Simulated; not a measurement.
Nb+, 40 electrons, occupied as [Kr] 4d4. Method: Dirac Kohn-Sham, PBE, spin-unpolarised, spherical densities, finite nucleus; open shells are shared between the two j in proportion to 2j + 1; Fermi nuclear charge, rms radius 4.324 fm; computed with a radial shooting solver on a logarithmic mesh with Libxc functionals.

Normalised radial functions P(r) = r R(r) (large component), r in bohr:

r,3d3/2
0.002441,0.0000
0.002819,0.0001
0.003229,0.0001
0.0037,0.0001
0.004273,0.0002
0.004895,0.0002
0.005608,0.0003
0.006425,0.0005
0.007421,0.0007
0.008502,0.0010
0.00974,0.0015
0.01125,0.0022
0.01289,0.0031
0.01476,0.0045
0.01692,0.0065
0.01954,0.0096
0.02238,0.0138
0.02564,0.0196
0.02961,0.0285
0.03393,0.0402
0.03887,0.0563
0.04453,0.0783
0.05143,0.1100
0.05892,0.1500
0.06751,0.2023
0.07796,0.2737
0.08932,0.3587
0.1023,0.4624
0.1172,0.5853
0.1354,0.7348
0.1551,0.8899
0.1777,1.0514
0.2053,1.2177
0.2352,1.3569
0.2694,1.4640
0.3087,1.5247
0.3565,1.5266
0.4084,1.4645
0.4679,1.3436
0.5404,1.1633
0.6191,0.9616
0.7093,0.7503
0.8126,0.5497
0.9385,0.3670
1.075,0.2313
1.232,0.1336
1.423,0.0671
1.63,0.0313
1.867,0.0129
2.139,0.0046
2.471,0.0013
2.831,0.0003
3.243,0.0001
3.745,0.0000
4.291,0.0000
4.916,0.0000
5.632,0.0000
6.505,0.0000
7.452,0.0000

3d3/2: eigenvalue -204.23 eV, 0 radial nodes, <r> = 0.431 bohr, 90 % of the charge inside 0.691 bohr.

Time and hardware: the calculation behind this took 0.13 s on one thread (processor not recorded).
